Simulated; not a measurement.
Values are calculated unless marked as measured or tabulated.
Task: These are the eigenvalues of the occupied orbitals of an atom or ion with whole-number occupations (eV). Level of theory: non-relativistic Kohn-Sham, PBE, spin-polarised, spherical densities, point nucleus (a radial shooting solver on a logarithmic mesh with Libxc functionals).

| orbital | eigenvalue |
|---|---|
| 1s up | -138145.9 |

Which element is it, and in what charge state? The configuration may be excited. Open shells, if any, are filled with parallel spins first.

Result: Z = 101, mendelevium, charge +100: Md100+ in 1s1. The 1s level, -5076.8 hartree, gives Z - s = 100.8 by -(Z - s)^2/2, which with screening narrows Z to a few neighbours, and with so few levels the electron count can be read from the list.

The calculation behind this needed 0.03 s (wall time) on one thread (processor not recorded).
